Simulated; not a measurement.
Program: an electronic-structure code. Geometries: PBE0-D4/def2-TZVP. ΔE: electronic, gas phase. CCSD(T)/CBS is the MP2 limit (def2-TZVPP, def2-QZVPP) plus CCSD(T) − MP2 in def2-TZVPP, frozen cores. Functionals use def2-TZVPP. For Se outer-core shells are correlated without core-valence functions, which leaves a few kJ/mol of doubt a bond. Scalar relativity is left out up to krypton. Each species was taken in one conformer, which may not be the lowest.

Consider the substitution at a C–Se bond: `OC(=S)[SeH]` + silanol → `OC(=S)O[SiH3]` + H₂Se.

CCSD(T)/CBS gives -4.2 kcal/mol.

**Question.** Another level gave -9.8 kcal/mol. Which?
A. HF/def2-TZVPP
B. CCSD/def2-TZVPP
C. ωB97X-V/def2-TZVPP
D. SCS-MP2/def2-TZVPP

**Answer.** A. HF/def2-TZVPP -9.8, CCSD/def2-TZVPP -5.7, SCS-MP2/def2-TZVPP -3.5, ωB97X-V -7.5 kcal/mol.

Largest T1 diagnostic among the species: 0.016.

In def2-TZVPP, CCSD(T) changes the Hartree–Fock value by +4.8 kcal/mol (the triples alone add +0.7 kcal/mol) and MP2 changes it by +7.1 kcal/mol. From PBE to PBE0 (25 % exact exchange), in def2-TZVPP and without D4, ΔE moves by −1.9 kcal/mol.

CCSD(T)/CBS has its own doubt, a few kJ/mol and more with outer-core shells, so smaller differences from it don't rank the levels.

Wall times of runs on species here (3 to 9 atoms): PBE0-D4/def2-TZVPP single point (4 runs), 0.56 to 3.6 s each; CCSD(T)/def2-TZVPP single point (4 runs), 1.4 s to 2 min each. They ran on 2 to 4 threads of AMD EPYC 7R13 or Arm Neoverse V1 (where recorded). Some hosts were shared with other jobs. The program was a development build.
